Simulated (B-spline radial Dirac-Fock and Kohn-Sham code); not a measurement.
# X-ray lines that fill the 3d5/2 vacancy in Th

System: the free thorium atom, [Rn] 6d2 7s2.

Input of the calculation (task.json; shells as n, l, electrons):

```json
{"items": [{
  "Z": 90,
  "q": 0,
  "cfg": [[1, 0, 2], [2, 0, 2], [2, 1, 6], [3, 0, 2], [3, 1, 6], [3, 2, 10], [4, 0, 2], [4, 1, 6], [4, 2, 10], [4, 3, 14], [5, 0, 2], [5, 1, 6], [5, 2, 10], [6, 0, 2], [6, 1, 6], [6, 2, 2], [7, 0, 2]],
  "A": 232,
  "rrms": 5.7848,
  "do": ["binding", "quiet", "decay"],
  "holes": ["K", "L1", "L2", "L3", "M1", "M2", "M3", "M4", "M5", "N1", "N2", "N3", "N4", "N5", "N6", "N7"]
}]}
```

Command: `python xray_run.py task.json out`

These are calculated numbers from a radial B-spline solver; the model is independent-particle rates on relativistic LDA orbitals of the hole state (multipoles up to L = 3, Coulomb Auger matrix elements, transition energies from Dirac-Fock).

| line | multipole | energy (eV) | width (meV) | share (%) |
| --- | --- | --- | --- | --- |
| M5-N3 | E1 | 2360.7 | 4.01 | 2.81 |
| M5-N6 | E1 | 2989.6 | 6.68 | 4.68 |
| M5-N7 | E1 | 2998.8 | 131 | 91.7 |
| M5-O3 | E1 | 3144.9 | 0.907 | 0.636 |
| M5-P3 | E1 | 3317.5 | 0.160 | 0.113 |

The listed lines hold 100.0 % of the radiative rate. The radiative width is 0.143 eV in the length form and 0.143 eV in the velocity form; the two differ because the transition energies are not eigenvalue differences of the potential that gave the orbitals.
